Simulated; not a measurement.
Reactions of C2H6B2O, SMILES `BBC(C)=O`.

Calculated with an electronic-structure code (gas phase, PBE0-D4/def2-TZVP geometries, no zero-point term in ΔE). CBS: MP2 limit from def2 TZ/QZ plus the TZ coupled-cluster correction, frozen cores. This one scheme is used for every species. DFT in def2-TZVPP. For Ga, Ge outer-core shells are correlated without core-valence functions, which leaves a few kJ/mol of doubt a bond. Scalar relativity is left out up to krypton. Each species was taken in one conformer, which may not be the lowest. Close contacts that the SMILES don't draw, and that count in the energies: O···B 1.75 Å in `BC(C)=O`.

```csv
reaction,CCSD(T)/CBS(def2) (kcal/mol)
`BBC(C)=O` + NH₃ → `BBN` + `CC=O`,-28.6
`BBC(C)=O` → `CC1BOB1`,-76.8
`BBC(C)=O` + `[SiH3][GaH][SH]` → `B[S][GaH][SiH3]` + `BC(C)=O`,-20.8
`BBC(C)=O` + H₂ → `BC(C)=O` + BH₃,-3.9
`BBC(C)=O` + `C[SiH3]` → `BB[SiH2]C` + `CC=O`,?
`BBC(C)=O` + `CC(N)O` → `BNC(C)O` + `BC(C)=O`,-37.5
`BBC(C)=O` + `[SH][GaH][Cl]` → `B[S][GaH][Cl]` + `BC(C)=O`,?
`BBC(C)=O` + `CBO` → `CBOC(C)=O` + `BB`,?
`BBC(C)=O` + `[OH][GeH3]` → `B[O][GeH3]` + `BC(C)=O`,-35.7
`BBC(C)=O` + `C[O][AlH][NH2]` → `B[NH][AlH][O]C` + `BC(C)=O`,-30.6
```

(1) Fill in the missing values. (An estimate is asked.)

Largest T1 diagnostic: 0.019, for `BBC(C)=O`.

## Answers

(1) Computed: `BBC(C)=O` + `C[SiH3]` → `BB[SiH2]C` + `CC=O`: +2.5 kcal/mol; `BBC(C)=O` + `[SH][GaH][Cl]` → `B[S][GaH][Cl]` + `BC(C)=O`: -21.6 kcal/mol; `BBC(C)=O` + `CBO` → `CBOC(C)=O` + `BB`: +1.5 kcal/mol.

Wall times of runs on species here (2 to 13 atoms): PBE0-D4/def2-TZVPP single point (23 runs), 0.05 to 6.5 s each on 2 to 4 threads; PBE0-D4/def2-TZVP vibrational analysis (20 runs), 0.15 s to 3.7 min each on 2 to 4 threads, plus one NVIDIA H100 GPU for one of the runs. They ran on various AMD EPYC, Arm Neoverse and Intel Xeon processors (where recorded). Some hosts and some GPUs were shared, and the program was a development build.
